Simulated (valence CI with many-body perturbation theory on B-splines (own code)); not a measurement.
# Ladder of approximations for Fm19+

Computed by relativistic CI+MBPT: three valence electrons over a frozen Dirac-Fock core [Xe] 4f14 5d10, a basis of 8 s, 8 p, 9 d, 9 f, 6 g, 3 h, 2 i functions for each j, with the one-electron correlation potential Σ1 (screened to all orders), the two-electron term Σ2, the three-electron term Σ3, Breit, model QED; selected single and double excitations, second order for the rest, scaled by the run's own slope (own B-spline code, finite nucleus).

No measured levels were compared; by estimate terms of the open shell hold to a few per cent of their energy, and close levels can change places; configurations with another count of f electrons can be misplaced by thousands of cm⁻¹. Core correlation moves these levels by up to 16000 cm⁻¹, and in measured spectra 5 to 20 % of such shifts remained as error; rates that hang on mixing are uncertain with them.

Each rung adds one term. CI alone is the Dirac-Coulomb CI over the frozen core; QED comes last and gives the full result, which names the levels. Energies are above (5f5/2 6s^2) J=5/2 on the same rung, in eV.

Levels are named by their leading jj configuration (3d3/2^4 stands for four electrons in 3d with j = 3/2), which in mixed levels can hold well under half, so a name can repeat and another be missing. Letters in brackets count levels of one name in rising energy.

```csv
Level,CI alone,+ Σ1,+ Σ2,+ Σ3,+ Breit,Full
(5f7/2 6s^2) J=7/2,3.166,3.293,3.335,3.332,3.239,3.253
(6s^2 6p1/2) J=1/2,8.822,8.528,10.197,10.207,10.826,10.941
(5f5/2^2 6s) J=7/2,20.688,20.990,20.095,20.118,19.724,19.322
(5f5/2^2 6s) J=9/2,21.428,21.742,20.932,20.951,20.545,20.142
(5f5/2^2 6s) J=3/2,21.959,22.274,21.379,21.404,21.017,20.617
(5f5/2^2 6s) J=5/2,22.537,22.859,22.024,22.046,21.652,21.252
(5f5/2 5f7/2 6s) J=11/2 [a],23.772,24.205,23.410,23.430,22.937,22.548
(5f5/2 5f7/2 6s) J=9/2 [a],24.194,24.614,23.855,23.875,23.400,23.009
(5f5/2 5f7/2 6s) J=7/2 [a],24.275,24.701,23.904,23.928,23.455,23.066
(5f5/2 5f7/2 6s) J=9/2 [b],25.159,25.584,24.867,24.877,24.392,24.000
(5f5/2 5f7/2 6s) J=5/2 [a],25.475,25.886,25.083,25.100,24.643,24.249
(5f5/2 5f7/2 6s) J=7/2 [b],25.432,25.865,25.171,25.192,24.714,24.324
(5f5/2 5f7/2 6s) J=13/2,25.657,26.153,25.341,25.361,24.819,24.436
(5f5/2^2 6s) J=1/2,26.026,26.370,25.327,25.355,24.966,24.568
(5f5/2 5f7/2 6s) J=3/2 [a],27.105,27.538,26.537,26.558,26.097,25.708
(5f5/2 5f7/2 6s) J=5/2 [b],27.058,27.488,26.603,26.619,26.147,25.756
(5f5/2 5f7/2 6s) J=11/2 [b],27.310,27.770,26.876,26.886,26.375,25.985
(5f5/2 5f7/2 6s) J=3/2 [b],27.985,28.434,27.483,27.504,27.033,26.645
(5f7/2^2 6s) J=9/2,27.781,28.334,27.656,27.675,27.108,26.732
```

Question: How does the ionisation energy move along the ladder, and which term matters most?

Answer: CI alone 387.37, + Σ1 390.02, + Σ2 391.09, + Σ3 391.07, + Breit 391.11, + QED 391.20 eV. The largest step is Σ1, 2.65 eV. NIST lists 402 ± 20 eV (theoretical).

Run time: the calculation behind this took 2.7 min of wall time on one thread of Intel Xeon at 2.3 GHz. The host was shared, so the time is rough.
